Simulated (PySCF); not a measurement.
2,2,2-trifluoroacetaldehyde (C2HF3O), SMILES O=CC(F)(F)F. Atoms are numbered in the order given.

```xyz
7

F      0.4387     1.0230     1.0944
C     -0.0074     0.3660     0.0000
F     -1.3422     0.3679     0.0000
F      0.4387     1.0230    -1.0944
C      0.5743    -1.0670     0.0000
O     -0.1153    -2.0553     0.0000
H      1.7037    -1.0782     0.0000
```
Charge 0, spin multiplicity 1.

Geometry optimised at PBE-D3(BJ)/def2-SVP.

These are PySCF with PBE/def2-TZVP values and carry that method's errors.

ESP charges are fitted to the potential on shells at 1.4 to 2.0 van der Waals radii. Atomic charges (e):

```json
[
 {"atom": "F1", "IAO": "-0.26", "Mulliken": "-0.13", "meta-Löwdin": "-0.25", "Löwdin": "0.21", "ESP fit": "-0.17"},
 {"atom": "C2", "IAO": "0.74", "Mulliken": "0.40", "meta-Löwdin": "0.71", "Löwdin": "-0.72", "ESP fit": "0.45"},
 {"atom": "F3", "IAO": "-0.24", "Mulliken": "-0.11", "meta-Löwdin": "-0.23", "Löwdin": "0.24", "ESP fit": "-0.14"},
 {"atom": "F4", "IAO": "-0.26", "Mulliken": "-0.13", "meta-Löwdin": "-0.25", "Löwdin": "0.21", "ESP fit": "-0.17"},
 {"atom": "C5", "IAO": "0.20", "Mulliken": "0.03", "meta-Löwdin": "0.22", "Löwdin": "-0.27", "ESP fit": "0.31"},
 {"atom": "O6", "IAO": "-0.30", "Mulliken": "-0.17", "meta-Löwdin": "-0.30", "Löwdin": "0.19", "ESP fit": "-0.33"},
 {"atom": "H7", "IAO": "0.12", "Mulliken": "0.10", "meta-Löwdin": "0.10", "Löwdin": "0.13", "ESP fit": "0.05"}
]
```

Computed Mayer and Wiberg (Löwdin basis) orders of the bonds:
```csv
bond,Mayer,Wiberg
F1–C2,1.15,1.77
C2–F3,1.21,1.82
C2–F4,1.15,1.77
C2–C5,0.90,1.11
C5–O6,2.17,2.83
C5–H7,0.91,0.86
```
